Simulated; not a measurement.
Results of a calculation; reference values are marked as such.
Species: Pm4+. Configuration: [Kr] 4d10 4f3 5s2 5p5 5d1 (not the ground configuration). Level of theory: scalar-relativistic Kohn-Sham, BLYP, spin-polarised, spherical densities, point nucleus; open shells are filled with parallel spins first (spin-orbit coupling, left out, can overturn this in heavy ions) (a radial shooting solver on a logarithmic mesh with Libxc functionals).

Radial electron density D(r) = 4 pi r^2 rho(r):

r (bohr),D(r) (e/bohr),spin D(r)
0.003425,22.86,-0.0000816
0.003956,27.72,-0.0000747
0.004568,33.28,-0.0000495
0.005276,39.49,0.00000762
0.006093,46.25,0.000118
0.007037,53.36,0.000315
0.008062,60.11,0.000626
0.00931,66.91,0.00116
0.01075,72.86,0.00199
0.01242,77.45,0.00328
0.01434,80.20,0.00520
0.01656,80.84,0.00798
0.01913,79.46,0.0119
0.02191,76.80,0.0167
0.02531,73.58,0.0233
0.02923,71.41,0.0311
0.03376,71.83,0.0396
0.03898,75.92,0.0478
0.04502,83.63,0.0540
0.05158,92.83,0.0562
0.05957,101.8,0.0534
0.06879,106.7,0.0456
0.07945,105.1,0.0369
0.09176,97.49,0.0353
0.106,87.43,0.0520
0.1214,80.57,0.0937
0.1402,80.01,0.169
0.1619,85.86,0.271
0.187,92.39,0.394
0.216,91.84,0.548
0.2494,80.31,0.776
0.2858,62.52,1.13
0.33,44.97,1.69
0.3811,36.37,2.43
0.4402,37.40,3.19
0.5083,41.69,3.70
0.5871,41.89,3.81
0.678,35.67,3.55
0.7768,26.69,3.16
0.8971,18.23,2.83
1.036,13.06,2.65
1.196,10.54,2.55
1.382,8.864,2.35
1.596,6.905,1.98
1.828,4.783,1.50
2.111,2.756,0.988
2.438,1.338,0.567
2.816,0.5488,0.282
3.252,0.1908,0.120
3.756,0.05561,0.0415
4.303,0.01442,0.0122
4.97,0.002727,0.00252
5.739,0.0003819,0.000369

D(r) has 4 maxima, at r = 0.0160, 0.0716, 0.199, 0.551 bohr, and minima at 0.0309, 0.132, 0.400 bohr, inside which lie 1.95, 11.14, 29.11 electrons.

The run behind this took 0.27 s of wall time on one thread (processor not recorded).
